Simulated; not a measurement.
Geometry (Å), basis def2-TZVPD:
```xyz
4

F     -0.89057    -1.27322    -0.24797
As     0.08679     0.12408     0.02417
F      1.73540    -0.60399     0.07682
F     -1.16304     1.42226     0.08254
```

Output of a run of the program:

```
WARN dft: RAYON_NUM_THREADS=1 ignored (pool sized by the plan → 1); use --threads N
Functional definition: HSE06
integrals: 0.11 GiB planned
1028 factors; their error is unknown
integrals: 0.15 GiB planned
55 factors; integrals over basis functions are off by at most 1.5e-5 eV
mean field: 1.18 GiB planned
mean field evaluation 1: about -68974.7712 eV, gradient 3.7e1 eV
mean field evaluation 2: about -68963.2515 eV, gradient 7.3e1 eV
mean field evaluation 4: about -68978.6687 eV, gradient 3.2e0 eV
mean field evaluation 8: about -68978.6981 eV, gradient 2.6e-2 eV
mean field evaluation 16: about -68978.9576 eV, gradient 2.7e-4 eV
mean field -68978.95764487 eV, -2534.9299378320 hartree, gradient 1.0e-5 eV, S^2 2.007125; 0 other end points of the search recorded, 0 dependent functions left out
the calculation of the forces begins
reference -68978.95770472 eV, -2534.9299400315 hartree; 31, 29 occupied and 143, 145 virtual orbitals, 1028 factors
Total energy: -68978.95770472 eV, -2534.9299400315 hartree
Atom 0 at    -0.890575    -1.273221    -0.247971 Å, force     0.254291     0.363550     0.070804 eV/Å
Atom 1 at     0.086788     0.124078     0.024165 Å, force    -0.141162    -0.201814    -0.039305 eV/Å
Atom 2 at     1.735395    -0.603987     0.076823 Å, force    -0.398148     0.157927    -0.015076 eV/Å
Atom 3 at    -1.163043     1.422258     0.082542 Å, force     0.285020    -0.319663    -0.016424 eV/Å
Dipole moment:     0.095524     0.136567     0.026598 e Å
```

Write an input that produces this run.

Several could match; the one computed here: 
Input:
```yaml
crystal:
  periodic: [false, false, false]
  atoms:
    - {symbol: F, position_ang: [-0.89057474, -1.27322124, -0.24797062]}
    - {symbol: As, position_ang: [0.08678798, 0.12407751, 0.02416515]}
    - {symbol: F, position_ang: [1.73539527, -0.60398716, 0.07682291]}
    - {symbol: F, position_ang: [-1.16304310, 1.42225755, 0.08254218]}
basis:
  gaussian:
    orbitals: def2-TZVPD
hamiltonian:
  xc: {name: HSE06}
magnetization: {spin_polarized: true, initial_magnetization: 2}
output: {forces: true}
```
